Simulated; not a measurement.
Reactions of CH$_{5}$BOS (`CSBO`).

Computed with an electronic-structure code on PBE0-D4/def2-TZVP structures; ΔE is electronic, products minus reactants. CCSD(T)/CBS is the MP2 limit (def2-TZVPP, def2-QZVPP) plus CCSD(T) − MP2 in def2-TZVPP, frozen cores. This one scheme is used for every species. Functionals use def2-TZVPP. Elements past krypton have def2 core potentials. For Ge, In, Sn outer-core shells are correlated without core-valence functions, which leaves a few kJ/mol of doubt a bond. Scalar relativity is left out up to krypton. One conformer a species, not always the lowest.

```tsv
reaction	B2PLYP (kcal/mol)	PBE-D4 (kcal/mol)	ωB97X-V (kcal/mol)	CCSD(T)/CBS(def2) (kcal/mol)
`CSBO` + `CCC(C)=O` → `CCBSC` + `CC(=O)O`	17.7	15.0	16.6	18.2
`CSBO` + CH₃NH₂ → `CNBO` + CH₃SH	-12.4	-10.5	-12.1	-11.7
`CSBO` + `C[CH2][Sn][CH2]C` → `CSB(C)O` + `C[CH2][Sn][CH3]`	-15.1	-15.3	-15.3	-14.9
`CSBO` + CH₃OH → `COBO` + CH₃SH	-17.1	-14.0	-16.5	-16.0
`CSBO` + `[Cl][In]([Cl])[GeH3]` → `CS[BH][GeH3]` + `[OH][In]([Cl])[Cl]`	39.4	38.3	38.6	37.1
`CSBO` + `O[SiH](F)CCl` → `CSB(O)F` + `O[SiH2]CCl`	4.4	3.5	3.8	4.9
`CSBO` + `C=CCS` → `CSBS` + `C=CCO`	17.4	15.5	16.8	17.5
```

Largest T1 diagnostic: 0.015, for `CC(=O)O`.

Wall times of runs on species here: PBE0-D4/def2-TZVP vibrational analysis (18 runs), 7.5 s to 3.9 min each. They ran on 2 to 4 threads of various AMD EPYC, Arm Neoverse and Intel Xeon processors (where recorded). Some shared hosts; development build.
